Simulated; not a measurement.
Es+, 98 electrons, occupied as [Rn] 5f11 7s1. Method: scalar-relativistic Kohn-Sham, PBE, spin-polarised, spherical densities, finite nucleus; open shells are filled with parallel spins first (spin-orbit coupling, left out, can overturn this in heavy ions); Fermi nuclear charge, rms radius 5.85 fm (estimated from 0.836 A^(1/3) + 0.57 fm); computed with a radial shooting solver on a logarithmic mesh with Libxc functionals.

Radial electron density D(r) = 4 pi r^2 rho(r):

r (bohr),D(r) (e/bohr),spin D(r)
0.0009565,31.08,0.000693
0.001317,45.12,0.000983
0.001814,63.63,0.00134
0.002498,86.30,0.00172
0.003413,110.4,0.00201
0.0047,132.6,0.00204
0.006472,145.6,0.00161
0.008842,144.3,0.000676
0.01218,132.5,-0.000344
0.01677,128.5,-0.000317
0.02309,152.4,0.00143
0.03155,189.9,0.00281
0.04344,194.0,0.00123
0.05983,162.0,0.00916
0.08174,170.4,0.0709
0.1126,193.3,0.267
0.155,141.9,0.638
0.2135,131.3,0.852
0.2916,137.2,0.372
0.4016,71.65,0.0417
0.5531,50.32,1.35
0.7556,41.75,3.01
1.041,23.53,2.86
1.433,12.94,1.39
1.973,5.201,0.532
2.696,1.485,0.446
3.713,0.4448,0.331
5.113,0.1149,0.108
6.985,0.01369,0.0135
9.619,0.0003956,0.000393

D(r) has 4 maxima, at r = 0.00736, 0.0379, 0.107, 0.259 bohr, and minima at 0.0154, 0.0669, 0.186 bohr, inside which lie 1.82, 10.71, 30.16 electrons.

The run behind this took 0.36 s of wall time on one thread (processor not recorded).
